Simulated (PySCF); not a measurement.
Members of one series of related molecules.

All values: PBE0/pcSseg-1 (PySCF) at GFN2-xTB geometries, gas phase, one conformer each.

Problem. Rank by the lowest Hirshfeld charge on any atom, highest value first.
A. `C1(=C[SiH2]C=C[SiH2]O1)CC`
B. `CC(=O)C1=C[SiH2]C=CO1`
C. `C1OC(CCN)=C[SiH2]C=1`
D. `CCC1=C[SiH2]CCO1`

Solution. A (-0.191 e), D (-0.208 e), B (-0.222 e), C (-0.240 e).

Problem. Rank by dipole moment, lowest first.
A. `[NH2:1][CH2:2][CH2:3][C:4]1=[CH:5][SiH2:6][CH:7]=[CH:8][O:9]1` with H–N1–C2–C3 59° and -60°, N1–C2–C3–C4 179°, C2–C3–C4–C5 98°
B. `[CH3:1][CH2:2][C:3]1=[CH:4][Si@H:5]([F:6])[CH:7]=[CH:8][O:9]1` with C1–C2–C3–C4 106°
C. `[O:1]=[CH:2][CH2:3][C:4]1=[CH:5][SiH2:6][CH:7]=[CH:8][O:9]1` with O1–C2–C3–C4 -121°, C2–C3–C4–C5 103°
D. `[CH3:1][CH2:2][C:3]1=[CH:4][Si@H:5]([CH3:6])[CH:7]=[CH:8][O:9]1` with C1–C2–C3–C4 104°
E. `[CH3:1][CH2:2][C:3]1=[CH:4][O:5][SiH2:6][CH:7]=[CH:8][O:9]1` with C1–C2–C3–C4 -99°
F. `[CH3:1][CH2:2][C:3]1=[CH:4][SiH2:5][CH2:6][CH2:7][O:8]1` with C1–C2–C3–C4 -99°, C3–C4–Si5–C6 4°, C4–Si5–C6–C7 -36°, Si5–C6–C7–O8 64°, C6–C7–O8–C3 -57°

Solution. F (0.51 D), D (0.76 D), E (0.98 D), A (1.23 D), B (2.40 D), C (2.65 D).

Problem. Rank by LUMO energy, highest first.
A. `CCC1=C[SiH2]C=C[SiH2]O1`
B. `CCC1=CO[SiH2]C=CO1`
C. `O=CCC1=C[SiH2]C=CO1`
D. `CCC1=C[SiH2]CCO1`
E. `CC(=O)C1=C[SiH2]C=CO1`
F. `CCC1=C[SiH2]C=COC1`

Solution. D (0.36 eV), B (-0.24 eV), F (-0.52 eV), A (-0.80 eV), C (-0.99 eV), E (-1.82 eV).

All values together:

```csv
SMILES,change,formula,μ (D),HOMO (eV),LUMO (eV),lowest IAO charge (e),highest IAO charge (e),lowest Hirshfeld charge (e),highest Hirshfeld charge (e)
CCC1=C[SiH2]C=CO1,parent,C6H10OSi,0.85,-6.68,-0.20,-0.528 (C),+0.770 (Si),-0.188 (C),+0.316 (Si)
CCC1=C[Si@H](F)C=CO1,H on Si replaced by F,C6H9FOSi,2.40,-7.23,-0.44,-0.555 (C),+1.194 (Si),-0.220 (F),+0.405 (Si)
CCC1=C[SiH2]C=COC1,CH2 inserted into a O-C bond,C7H12OSi,0.98,-6.72,-0.52,-0.553 (C),+0.744 (Si),-0.198 (C),+0.317 (Si)
CCC1=C[SiH2]CCO1,H2 added to a C-C multiple bond,C6H12OSi,0.51,-6.58,0.36,-0.570 (C),+0.760 (Si),-0.208 (C),+0.321 (Si)
CCC1=C[Si@H](C)C=CO1,H on Si replaced by CH3,C7H12OSi,0.76,-6.59,-0.15,-0.727 (C),+0.920 (Si),-0.217 (C),+0.348 (Si)
CCC1=CO[SiH2]C=CO1,O inserted into a C-Si bond,C6H10O2Si,0.98,-6.21,-0.24,-0.594 (O),+1.020 (Si),-0.208 (O),+0.396 (Si)
O=CCC1=C[SiH2]C=CO1,CH2 replaced by C=O,C6H8O2Si,2.65,-6.96,-0.99,-0.514 (C),+0.774 (Si),-0.222 (O),+0.326 (Si)
CC(=O)C1=C[SiH2]C=CO1,CH2 replaced by C=O,C6H8O2Si,2.93,-7.09,-1.82,-0.512 (C),+0.773 (Si),-0.222 (O),+0.332 (Si)
CCC1=C[SiH2]C=C[SiH2]O1,SiH2 inserted into a C-O bond,C6H12OSi2,0.93,-6.98,-0.80,-0.597 (O),+1.005 (Si),-0.191 (C),+0.401 (Si)
CNCC1=C[SiH2]C=CO1,NH inserted into a C-C bond,C6H11NOSi,1.72,-6.59,-0.21,-0.524 (C),+0.770 (Si),-0.184 (C),+0.317 (Si)
NCCC1=C[SiH2]C=CO1,H on C replaced by NH2,C6H11NOSi,1.23,-6.62,-0.26,-0.569 (N),+0.771 (Si),-0.240 (N),+0.317 (Si)
CCC1=C(SC)[SiH2]C=CO1,H on C replaced by SCH3,C7H12OSSi,0.82,-5.89,-0.33,-0.521 (C),+0.756 (Si),-0.184 (C),+0.305 (Si)
```

Conformers: `[CH3:1][CH2:2][C:3]1=[CH:4][SiH2:5][CH:6]=[CH:7][O:8]1` with C1–C2–C3–C4 106°; `[CH3:1][CH2:2][C:3]1=[CH:4][Si@H:5]([F:6])[CH:7]=[CH:8][O:9]1` with C1–C2–C3–C4 106°; `[CH3:1][CH2:2][C:3]1=[CH:4][SiH2:5][CH:6]=[CH:7][O:8][CH2:9]1` with C1–C2–C3–C4 -109°, C3–C4–Si5–C6 -42°, C4–Si5–C6–C7 24°, C6–C7–O8–C9 11°, C7–O8–C9–C3 -79°; `[CH3:1][CH2:2][C:3]1=[CH:4][SiH2:5][CH2:6][CH2:7][O:8]1` with C1–C2–C3–C4 -99°, C3–C4–Si5–C6 4°, C4–Si5–C6–C7 -36°, Si5–C6–C7–O8 64°, C6–C7–O8–C3 -57°; `[CH3:1][CH2:2][C:3]1=[CH:4][Si@H:5]([CH3:6])[CH:7]=[CH:8][O:9]1` with C1–C2–C3–C4 104°; `[CH3:1][CH2:2][C:3]1=[CH:4][O:5][SiH2:6][CH:7]=[CH:8][O:9]1` with C1–C2–C3–C4 -99°; `[O:1]=[CH:2][CH2:3][C:4]1=[CH:5][SiH2:6][CH:7]=[CH:8][O:9]1` with O1–C2–C3–C4 -121°, C2–C3–C4–C5 103°; `[CH3:1][C:2](=[O:3])[C:4]1=[CH:5][SiH2:6][CH:7]=[CH:8][O:9]1` with C1–C2–C4–C5 180°; `[CH3:1][CH2:2][C:3]1=[CH:4][SiH2:5][CH:6]=[CH:7][SiH2:8][O:9]1` with C1–C2–C3–C4 -106°; `[CH3:1][NH:2][CH2:3][C:4]1=[CH:5][SiH2:6][CH:7]=[CH:8][O:9]1` with C1–N2–C3–C4 72°, N2–C3–C4–C5 32°; `[NH2:1][CH2:2][CH2:3][C:4]1=[CH:5][SiH2:6][CH:7]=[CH:8][O:9]1` with H–N1–C2–C3 59° and -60°, N1–C2–C3–C4 179°, C2–C3–C4–C5 98°; `[CH3:1][CH2:2][C:3]1=[C:4]([S:5][CH3:6])[SiH2:7][CH:8]=[CH:9][O:10]1` with C1–C2–C3–C4 86°, C3–C4–S5–C6 150°.

Problem. Give the shifts from the parent, `CCC1=C[SiH2]C=CO1`.

Solution. 
```csv
SMILES,change in μ (D),change in HOMO (eV),change in LUMO (eV)
CCC1=C[Si@H](F)C=CO1,+1.55,-0.55,-0.24
CCC1=C[SiH2]C=COC1,+0.13,-0.04,-0.32
CCC1=C[SiH2]CCO1,-0.34,+0.10,+0.56
CCC1=C[Si@H](C)C=CO1,-0.09,+0.09,+0.05
CCC1=CO[SiH2]C=CO1,+0.13,+0.47,-0.04
O=CCC1=C[SiH2]C=CO1,+1.80,-0.28,-0.79
CC(=O)C1=C[SiH2]C=CO1,+2.08,-0.41,-1.62
CCC1=C[SiH2]C=C[SiH2]O1,+0.08,-0.30,-0.60
CNCC1=C[SiH2]C=CO1,+0.87,+0.09,-0.01
NCCC1=C[SiH2]C=CO1,+0.38,+0.06,-0.06
CCC1=C(SC)[SiH2]C=CO1,-0.03,+0.79,-0.13
```

Run times: 12 timed runs behind this (PBE0/pcSseg-1 NMR shielding; inputs of 17 to 22 atoms) needed 27 to 92 s of wall time each (median 35 s), on one thread of Intel Xeon 6975P-C or Intel Xeon at 2.7 GHz. The hosts were shared with other jobs.
